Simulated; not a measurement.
Results of a calculation; reference values are marked as such.
Am VI, configuration [Rn] 5f3 7p1 (not the ground configuration).

Code: a radial shooting solver on a logarithmic mesh with Libxc functionals. Model: scalar-relativistic Kohn-Sham, PBEsol, spin-polarised, spherical densities, finite nucleus; open shells are filled with parallel spins first (spin-orbit coupling, left out, can overturn this in heavy ions); Fermi nuclear charge, rms radius 5.9048 fm.

Energy parts (eV):
total: -825946.25
kinetic: 983386.02
electron-nucleus: -2095590.59
Hartree: 299595.66
exchange-correlation: -13337.35

Orbitals (lengths in bohr, moments of r in powers of bohr; <r^-3> diverges for s and p1/2):
[
 {"orbital": "1s up", "occ.": "1", "eigenvalue (eV)": "-125433.1", "<r^2>": "0.0002391", "<r^-3>": "-", "<r>": "0.01302"},
 {"orbital": "1s down", "occ.": "1", "eigenvalue (eV)": "-125433.1", "<r^2>": "0.0002391", "<r^-3>": "-", "<r>": "0.01302"},
 {"orbital": "2s up", "occ.": "1", "eigenvalue (eV)": "-23807.46", "<r^2>": "0.003555", "<r^-3>": "-", "<r>": "0.05461"},
 {"orbital": "2s down", "occ.": "1", "eigenvalue (eV)": "-23807.44", "<r^2>": "0.003555", "<r^-3>": "-", "<r>": "0.05461"},
 {"orbital": "2p up", "occ.": "3", "eigenvalue (eV)": "-19581.00", "<r^2>": "0.003232", "<r^-3>": "54480", "<r>": "0.05132"},
 {"orbital": "2p down", "occ.": "3", "eigenvalue (eV)": "-19580.97", "<r^2>": "0.003232", "<r^-3>": "54480", "<r>": "0.05132"},
 {"orbital": "3s up", "occ.": "1", "eigenvalue (eV)": "-6129.521", "<r^2>": "0.02277", "<r^-3>": "-", "<r>": "0.1410"},
 {"orbital": "3s down", "occ.": "1", "eigenvalue (eV)": "-6129.098", "<r^2>": "0.02277", "<r^-3>": "-", "<r>": "0.1410"},
 {"orbital": "3p up", "occ.": "3", "eigenvalue (eV)": "-4964.780", "<r^2>": "0.02472", "<r^-3>": "13380", "<r>": "0.1459"},
 {"orbital": "3p down", "occ.": "3", "eigenvalue (eV)": "-4964.338", "<r^2>": "0.02472", "<r^-3>": "13380", "<r>": "0.1459"},
 {"orbital": "3d up", "occ.": "5", "eigenvalue (eV)": "-3999.672", "<r^2>": "0.02064", "<r^-3>": "1444", "<r>": "0.1329"},
 {"orbital": "3d down", "occ.": "5", "eigenvalue (eV)": "-3999.321", "<r^2>": "0.02063", "<r^-3>": "1444", "<r>": "0.1329"},
 {"orbital": "4s up", "occ.": "1", "eigenvalue (eV)": "-1645.324", "<r^2>": "0.1043", "<r^-3>": "-", "<r>": "0.3041"},
 {"orbital": "4s down", "occ.": "1", "eigenvalue (eV)": "-1645.032", "<r^2>": "0.1043", "<r^-3>": "-", "<r>": "0.3041"},
 {"orbital": "4p up", "occ.": "3", "eigenvalue (eV)": "-1265.002", "<r^2>": "0.1228", "<r^-3>": "3581", "<r>": "0.3289"},
 {"orbital": "4p down", "occ.": "3", "eigenvalue (eV)": "-1264.745", "<r^2>": "0.1227", "<r^-3>": "3581", "<r>": "0.3289"},
 {"orbital": "4d up", "occ.": "5", "eigenvalue (eV)": "-898.3642", "<r^2>": "0.1333", "<r^-3>": "354.5", "<r>": "0.3406"},
 {"orbital": "4d down", "occ.": "5", "eigenvalue (eV)": "-898.0796", "<r^2>": "0.1333", "<r^-3>": "354.5", "<r>": "0.3405"},
 {"orbital": "4f up", "occ.": "7", "eigenvalue (eV)": "-516.2195", "<r^2>": "0.1299", "<r^-3>": "80.42", "<r>": "0.3337"},
 {"orbital": "4f down", "occ.": "7", "eigenvalue (eV)": "-515.7929", "<r^2>": "0.1298", "<r^-3>": "80.42", "<r>": "0.3336"},
 {"orbital": "5s up", "occ.": "1", "eigenvalue (eV)": "-427.1904", "<r^2>": "0.4365", "<r^-3>": "-", "<r>": "0.6251"},
 {"orbital": "5s down", "occ.": "1", "eigenvalue (eV)": "-425.8063", "<r^2>": "0.4353", "<r^-3>": "-", "<r>": "0.6243"},
 {"orbital": "5p up", "occ.": "3", "eigenvalue (eV)": "-307.0437", "<r^2>": "0.5547", "<r^-3>": "888.5", "<r>": "0.7034"},
 {"orbital": "5p down", "occ.": "3", "eigenvalue (eV)": "-305.2805", "<r^2>": "0.5529", "<r^-3>": "893.3", "<r>": "0.7022"},
 {"orbital": "5d up", "occ.": "5", "eigenvalue (eV)": "-184.3263", "<r^2>": "0.7479", "<r^-3>": "73.89", "<r>": "0.8127"},
 {"orbital": "5d down", "occ.": "5", "eigenvalue (eV)": "-182.2301", "<r^2>": "0.7459", "<r^-3>": "74.35", "<r>": "0.8115"},
 {"orbital": "6s up", "occ.": "1", "eigenvalue (eV)": "-115.8858", "<r^2>": "1.901", "<r^-3>": "-", "<r>": "1.308"},
 {"orbital": "6s down", "occ.": "1", "eigenvalue (eV)": "-113.9435", "<r^2>": "1.917", "<r^-3>": "-", "<r>": "1.313"},
 {"orbital": "6p up", "occ.": "3", "eigenvalue (eV)": "-83.1293", "<r^2>": "2.662", "<r^-3>": "182.3", "<r>": "1.546"},
 {"orbital": "6p down", "occ.": "3", "eigenvalue (eV)": "-81.6188", "<r^2>": "2.687", "<r^-3>": "178.4", "<r>": "1.554"},
 {"orbital": "5f up", "occ.": "3", "eigenvalue (eV)": "-70.3710", "<r^2>": "1.414", "<r^-3>": "9.767", "<r>": "1.100"},
 {"orbital": "5f down", "occ.": "0", "eigenvalue (eV)": "-68.2063", "<r^2>": "1.431", "<r^-3>": "9.728", "<r>": "1.106"},
 {"orbital": "7p up", "occ.": "1", "eigenvalue (eV)": "-35.8565", "<r^2>": "10.88", "<r^-3>": "46.26", "<r>": "3.139"},
 {"orbital": "7p down", "occ.": "0", "eigenvalue (eV)": "-34.3097", "<r^2>": "10.73", "<r^-3>": "47.65", "<r>": "3.115"}
]

The highest occupied level is 7p up at -35.857 eV. The configuration is held as typed, so some empty levels lie below it. Spin moment in Bohr magnetons: 4.

The run behind this took 0.43 s of wall time on one thread (processor not recorded).
